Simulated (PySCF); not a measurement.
**[Ra(NH3)2]2+ relaxed at several levels**

Computed with PySCF 2.14.0, def2-SVP on the ligands, density fitting, scalar-relativistic core potentials, no spin-orbit coupling, vacuum. Each row is relaxed at its own level from the same template. Distances are means of the shortest metal–ligand contacts, charges and spins Mulliken's; removal energies are rigid, with the ligand's formal charge and no counterpoise, so too large; for an anion taken off a cation in vacuum most of it is the attraction of opposite charges, and multiply charged cations can part far more cheaply with an electron moved from ligand to metal.

```
level  basis on the metal  point group  M–NH3 (Å)  charge on M (e)  HOMO–LUMO gap (eV)  removal of one NH3 (eV)  strongest infrared band, degenerate modes summed (cm⁻¹)  unstable modes (below −25 cm⁻¹)
 PBE0   CRENBL with ECP78           Cs      2.868             1.65                8.20                     1.91                                                        –                        not given
```

**Question.** What does the calculation give for B3LYP, CRENBL with ECP78?

**Answer.** point group: C1, M–NH3 (Å): 2.895, charge on M (e): 1.64, HOMO–LUMO gap (eV): 7.49, removal of one NH3 (eV): 1.87, strongest infrared band, degenerate modes summed (cm⁻¹): 1329, unstable modes (below −25 cm⁻¹): 0.
```xyz
9

Ra   -0.1967   -1.5100   -0.0002
N     0.0320    0.2228    2.3083
H     0.8666    0.8243    2.3350
H    -0.7423    0.8879    2.4385
H     0.0699   -0.2727    3.2102
N     0.0273    0.2227   -2.3082
H     0.8884    0.1060   -2.8605
H    -0.7177    0.1020   -3.0082
H     0.0073    1.2333   -2.1148
```

Moved off a saddle point of the template and relaxed again: B3LYP, PBE0. One start shape was tried for each, so a minimum needn't be the lowest isomer.

Timing: 8 timed runs behind this (inputs of 9 atoms) needed 0.4 s to 2.8 min of wall time each (median 43 s), on 2 threads of Arm Neoverse V1 or Intel Xeon Platinum 8375C (Ice Lake). The hosts were shared with other jobs, which can slow a run.
